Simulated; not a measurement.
All-electron atom: Hs0.5+ in [Rn] 5f14 6d6 7s(up 1, down 0.5) (fractional occupations, a model configuration). Calculated with a radial shooting solver on a logarithmic mesh with Libxc functionals: scalar-relativistic Kohn-Sham, PBE, spin-polarised, spherical densities, point nucleus; open shells are filled with parallel spins first (spin-orbit coupling, left out, can overturn this in heavy ions).

X-ray form factor f0, the Fourier transform of the density (f0(0) = 107.5):

sin(theta)/lambda (1/angstrom),f0 (electrons)
0.05,106.149
0.1,102.572
0.15,97.769
0.2,92.590
0.25,87.489
0.3,82.638
0.4,73.843
0.5,66.271
0.6,59.852
0.8,49.874
1,42.677
1.25,36.149
1.5,31.158
2,23.319

The calculation behind this needed 0.55 s on one thread of Intel Xeon Platinum 8488C. The host was shared with other jobs, which can slow a run.
